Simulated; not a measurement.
Reactions of Cl3FGe (`[F][Ge]([Cl])([Cl])[Cl]`).

Isolated molecules relaxed with PBE0-D4/def2-TZVP; ΔE leaves out vibrations. CBS: MP2 limit from def2 TZ/QZ plus the TZ coupled-cluster correction, frozen cores. This one scheme is used for every species. DFT in def2-TZVPP. Elements past krypton have def2 core potentials. For Br, Ga, Ge, I, Sn outer-core shells are correlated without core-valence functions, which leaves a few kJ/mol of doubt a bond. Scalar relativity is left out up to krypton. Each species was taken in one conformer, which may not be the lowest.

| reaction | B2PLYP (kJ/mol) | CCSD(T)/CBS(def2) (kJ/mol) |
| --- | --- | --- |
| `[F][Ge]([Cl])([Cl])[Cl]` + `CC(C)N` → `CC(C)[NH][Ge]([Cl])([Cl])[Cl]` + H–F | 37 | 19 |
| `[F][Ge]([Cl])([Cl])[Cl]` + `C[Si](F)(F)C#N` → `N#[C][Ge]([F])([Cl])[Cl]` + `C[Si](F)(F)Cl` | -2 | -4 |
| `[F][Ge]([Cl])([Cl])[Cl]` + CH₄ → `[CH3][Ge]([Cl])([Cl])[Cl]` + H–F | 57 | 42 |
| `[F][Ge]([Cl])([Cl])[Cl]` + `[CH3][GaH][CH3]` → `[CH3][Ge]([Cl])([Cl])[Cl]` + `[CH3][GaH][F]` | -77 | -76 |
| `[F][Ge]([Cl])([Cl])[Cl]` + `[NH2][Ge][Br]` → `[Cl][Ge]([Cl])([Cl])[Br]` + `[NH2][Ge][F]` | 5 | 3 |
| `[F][Ge]([Cl])([Cl])[Cl]` + `Ic1cccc2ccccc12` → `[F][Ge]([Cl])([Cl])[I]` + `Clc1cccc2ccccc12` | 1 | 4 |
| `[F][Ge]([Cl])([Cl])[Cl]` + `[CH3][Al]([F])[C]#N` → `N#[C][Ge]([Cl])([Cl])[Cl]` + `[CH3][Al]([F])[F]` | -61 | -65 |
| `[F][Ge]([Cl])([Cl])[Cl]` + `CC(C)(C)[NH][Sn]([CH3])([CH3])[Cl]` → `CC(C)(C)[NH][Ge]([F])([Cl])[Cl]` + `[CH3][Sn]([CH3])([Cl])[Cl]` | -62 | -59 |
| `[F][Ge]([Cl])([Cl])[Cl]` + `BN[SiH2][SiH3]` → `[SiH3][Ge]([Cl])([Cl])[Cl]` + `BN[SiH2]F` | -129 | -133 |
| `[F][Ge]([Cl])([Cl])[Cl]` + `N[SiH2]S[SiH](N)F` → `[F][Ge]([F])([Cl])[Cl]` + `N[SiH2]S[SiH](N)Cl` | 54 | 53 |

Largest T1 diagnostic: 0.014, for `[NH2][Ge][F]`.

Wall-clock times of runs on species here (2 to 25 atoms): PBE0-D4/def2-TZVPP single point (29 runs), 0.15 to 22 s each on 2 to 6 threads, plus one NVIDIA H100 GPU for 8 of the runs; PBE0-D4/def2-TZVP vibrational analysis (23 runs), 1.2 s to 6.7 min each on 2 to 5 threads, plus one NVIDIA H100 GPU for 3 of the runs. They ran on various AMD EPYC, Arm Neoverse and Intel Xeon processors (where recorded). Some hosts and some GPUs were shared with other jobs. The program was a development build.
